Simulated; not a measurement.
Reactions of C₂H₉BOSi (`CBC[SiH2]O`).

Program: an electronic-structure code. Geometries: PBE0-D4/def2-TZVP. ΔE: electronic, gas phase. CCSD(T)/CBS adds triple-zeta CCSD(T) − MP2 to the extrapolated MP2 energy (def2 sets, frozen cores). This one scheme is used for every species, atoms too. Double bonds are as drawn, so ΔE can hold a change between cis and trans. Functionals use def2-TZVPP. B3LYP here is the variant with VWN-RPA as its local correlation; programs differ in this. Open shells (•) are unrestricted, without spin–orbit coupling. Spin–orbit coupling would lower the free atoms: a little for B, C, O, Si. Bonds to Br, Ge are less sure, by a few kJ/mol each and by 10 to 20 or more in all where they break to atoms, as the def2 sets lack core-valence functions. Scalar relativity is left out up to krypton. One conformer a species, not always the lowest.

```csv
reaction,B3LYP-D4 (kJ/mol),ωB97X-V (kJ/mol),MP2/CBS(def2) (kJ/mol),r2SCAN-D4 (kJ/mol),CCSD(T)/CBS(def2) (kJ/mol)
`CBC[SiH2]O` + `COCCO` → `OCC[SiH2]O` + `CBCOC`,25,26,30,29,29
`CBC[SiH2]O` + `[SH][GeH3]` → `CB[S][GeH3]` + `C[SiH2]O`,-75,-73,-79,-77,-76
`CBC[SiH2]O` + `C=C/C=C/C` → `CBC[SiH2]C` + `C=C/C=C\O`,116,116,129,110,124
`CBC[SiH2]O` + `F[Si](S)(Cl)Cl` → `O[SiH2]S[Si](F)(Cl)Cl` + `CBC`,-64,-61,-65,-64,-61
`CBC[SiH2]O` + `[OH][AlH2]` → `O[SiH2][O][AlH2]` + `CBC`,-119,-115,-115,-114,-115
`CBC[SiH2]O` + HCl → `O[SiH2]CCl` + `BC`,92,92,98,99,96
`CBC[SiH2]O` + `C[SiH2]N` → `C[SiH2]N[SiH2]O` + `CBC`,-64,-61,-62,-60,-62
`CBC[SiH2]O` + HBr → `O[SiH2]CBr` + `BC`,83,84,84,91,84
`CBC[SiH2]O` → B• + 2 C• + 9 H• + O• + Si•,5230,5239,5280,5245,5225
`CBC[SiH2]O` → `CB(C)O[SiH3]`,-127,-122,-118,-121,-121
```

Largest T1 diagnostic: 0.014, for B•.

Wall-clock times of runs on species here (2 to 16 atoms): PBE0-D4/def2-TZVPP single point (23 runs), 0.2 to 10 s each on 2 to 4 threads, plus one NVIDIA H100 GPU for 2 of the runs; PBE0-D4/def2-TZVP vibrational analysis (14 runs), 1.5 s to 5.7 min each on 2 to 4 threads. They ran on various AMD EPYC, Arm Neoverse and Intel Xeon processors (where recorded). Some hosts and some GPUs were shared, so the times are rough. The program was a development build.
